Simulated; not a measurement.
Species: Ni IV. Configuration: [Ne] 3s2 3p5 3d7 4d1 (not the ground configuration).

Method: non-relativistic Kohn-Sham, BLYP, spin-polarised, spherical densities, point nucleus; open shells are filled with parallel spins first; computed with a radial shooting solver on a logarithmic mesh with Libxc functionals.

Energy parts (hartree):
| part | energy |
|---|---|
| total | -1502.51511 |
| kinetic | 1501.56985 |
| electron-nucleus | -3538.61172 |
| Hartree | 595.95582 |
| exchange-correlation | -61.42906 |

Orbitals (lengths in bohr, moments of r in powers of bohr; r(max) is where P^2 peaks):
orbital  occ.  eigenvalue (hartree)   r(max)
1s up       1             -300.7426  0.03614
1s down     1             -300.7220  0.03614
2s up       1             -37.48274   0.2076
2s down     1             -37.39080   0.2075
2p up       3             -33.00308   0.1659
2p down     3             -32.92297   0.1659
3s up       1              -5.98557   0.6428
3s down     1              -5.77753   0.6443
3p up       3              -4.60035   0.6427
3p down     2              -4.39723   0.6451
3d up       5              -2.26703   0.6023
3d down     2              -2.08030   0.6085
4s up       0              -1.43329    1.810
4s down     0              -1.38371    1.840
4p up       0              -1.12245    2.035
4p down     0              -1.07455    2.055
4d up       1              -0.68832    2.743
4f up       0              -0.39952    3.756

The highest occupied level is 4d up at -18.730 eV. The configuration is held as typed, so some empty levels lie below it. Summed over all electrons, <r^2> = 21.91 bohr^2, which gives a Langevin (diamagnetic) susceptibility term of -17.4 x 10^-6 cm^3/mol. The electron density at the nucleus is 1.496e+04 e/bohr^3.

The calculation behind this took 0.17 s of wall time on one thread (processor not recorded).
